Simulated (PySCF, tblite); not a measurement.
Isomers of C4H10FNSi2, one GFN2-xTB conformer each. Single-point energies are computed at PBE0/pcSseg-1 (PySCF, gas phase, no added dispersion term), electronic only.

Question: Rank them by PBE0/pcSseg-1 energy, lowest first (kJ/mol).
A. `[N:1]#[C:2][CH2:3][SiH2:4][CH2:5][C@H:6]([F:7])[SiH3:8]` with C2–C3–Si4–C5 57°, C3–Si4–C5–C6 82°, Si4–C5–C6–F7 -43°
B. `[F:1][Si@H:2]1[SiH2:3][CH2:4][N:5]1[CH:6]1[CH2:7][CH2:8]1` with C4–N5–C6–C7 -168°, F1–Si2–Si3–C4 112°, Si2–Si3–C4–N5 -7°, Si3–C4–N5–C6 176°, N5–C6–C7–C8 110°
C. `[N:1]#[C:2][SiH2:3][SiH2:4][CH2:5][CH2:6][CH2:7][F:8]` with C2–Si3–Si4–C5 -9°, Si3–Si4–C5–C6 -85°, Si4–C5–C6–C7 64°, C5–C6–C7–F8 -68°
D. `[F:1][SiH2:2][N:3]1[CH2:4][SiH2:5][C:6]12[CH2:7][CH2:8]2` with F1–Si2–N3–C4 35°
E. `[N:1]#[C:2][C:3]([SiH3:4])([SiH3:5])[CH2:6][CH2:7][F:8]` with C2–C3–C6–C7 63°, C3–C6–C7–F8 73°

Answer: B (0.0), D (52.1), C (92.1), A (129.5), E (154.7).

As drawn, the lowest has a three-membered ring, a four-membered ring and an Si–F bond, which the highest lacks; the highest has a C≡N group, which the lowest lacks. GFN2-xTB itself gives, in the same order: 34.7, 0.0, 284.8, 247.5, 216.2. GFN2-xTB puts F[SiH2]N1C[SiH2]C12CC2 lowest instead; measured from each level's own lowest isomer, the values differ by up to 192.7 kJ/mol (N#C[SiH2][SiH2]CCCF: 284.8 against 92.1).

Question: Which frontier levels, dipoles and rotational constants go with these structures?

Answer: 
```
                   SMILES  HOMO (eV, PBE0/pcSseg-1)  LUMO (eV)  dipole (D)       A, B, C (MHz)
   F[Si@H]1[SiH2]CN1C1CC1                     -6.49      -0.22        2.02   2182, 1122, 825.4
   F[SiH2]N1C[SiH2]C12CC2                     -6.12      -0.36        2.53   2252, 1076, 799.1
      N#C[SiH2][SiH2]CCCF                     -8.62      -0.74        3.04   1576, 1160, 910.2
N#CC[SiH2]C[C@H](F)[SiH3]                     -8.27       0.29        4.05  2120, 739.8, 655.7
  N#CC([SiH3])([SiH3])CCF                     -8.39      -0.13        3.46   1694, 1036, 967.3
```

Question: What happens when harmonic zero-point energies from GFN2-xTB frequencies are added?

Answer: 
| SMILES | ZPE (kJ/mol) | electronic (kJ/mol) | with ZPE (kJ/mol) |
| --- | --- | --- | --- |
| F[Si@H]1[SiH2]CN1C1CC1 | 343.9 | 0.0 | 0.0 |
| F[SiH2]N1C[SiH2]C12CC2 | 335.9 | 52.1 | 44.1 |
| N#C[SiH2][SiH2]CCCF | 332.2 | 92.1 | 80.4 |
| N#CC[SiH2]C[C@H](F)[SiH3] | 321.6 | 129.5 | 107.2 |
| N#CC([SiH3])([SiH3])CCF | 319.8 | 154.7 | 130.5 |

The zero-point energies span 24.1 kJ/mol. The order is unchanged.

Wall times with 18 atoms in the input: PBE0/pcSseg-1 NMR shielding in PySCF (5 runs), 36 to 74 s each. They ran on one thread of Arm Neoverse N1 or Arm Neoverse V1. The times give a sense of scale. The hosts were shared, so the times are rough.
